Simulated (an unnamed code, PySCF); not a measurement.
Al(Cl)(OH)2(NH3) (AlClH₅NO₂), SMILES N.[OH][Al]([OH])[Cl] (of its parts, which are bonded in the computed structure), neutral, multiplicity 1. Atoms are numbered in the order given.

```xyz
10

Al    -0.4012     0.0132     0.0845
Cl     1.6121     0.7574     0.1833
O     -0.7940    -1.2468     1.1924
H     -0.6932    -1.1889     2.1448
O     -1.5922     1.1318    -0.4628
H     -1.7585     1.9910    -0.0692
N     -0.4134    -1.1305    -1.5522
H     -1.1136    -0.7660    -2.2027
H     -0.6718    -2.0835    -1.2851
H      0.4909    -1.1580    -2.0270
```
Charge 0, spin multiplicity 1.

Coordinates come from a r2SCAN-D4/def2-SVP optimisation. The structure was generated by enumeration; whether it is a known compound was not checked. Other conformers were not sampled.

Two levels are set side by side: PBE-D3(BJ)/def2-SVP (unnamed code) and r2SCAN-D4/def2-SVP (unnamed code). Each level has its own optimised geometry; the coordinates shown are those of the second. Frequencies come from the Hessian of PySCF at each geometry. Differences are taken from unrounded values.

| quantity | r2SCAN-D4 | PBE-D3(BJ) | PBE-D3(BJ) minus r2SCAN-D4 |
|---|---|---|---|
| mean bond length (Å) | 1.398 | 1.408 | 0.010 |
| bond Al1–Cl2 (Å) | 2.149 | 2.158 | 0.009 |
| bond Al1–O3 (Å) | 1.723 | 1.739 | 0.016 |
| bond Al1–O5 (Å) | 1.723 | 1.739 | 0.016 |
| bond Al1–N7 (Å) | 1.997 | 2.010 | 0.013 |
| bond O3–H4 (Å) | 0.960 | 0.969 | 0.009 |
| bond O5–H6 (Å) | 0.960 | 0.969 | 0.009 |
| bond N7–H8 (Å) | 1.023 | 1.030 | 0.007 |
| bond N7–H9 (Å) | 1.023 | 1.030 | 0.007 |
| bond N7–H10 (Å) | 1.022 | 1.029 | 0.007 |
| highest harmonic wavenumber (cm⁻¹) | 3954 | 3828 | -125 |
| mean harmonic wavenumber (cm⁻¹) | 1230 | 1197 | -32 |
| zero-point energy (kcal/mol) | 42.19 | 41.09 | -1.10 |
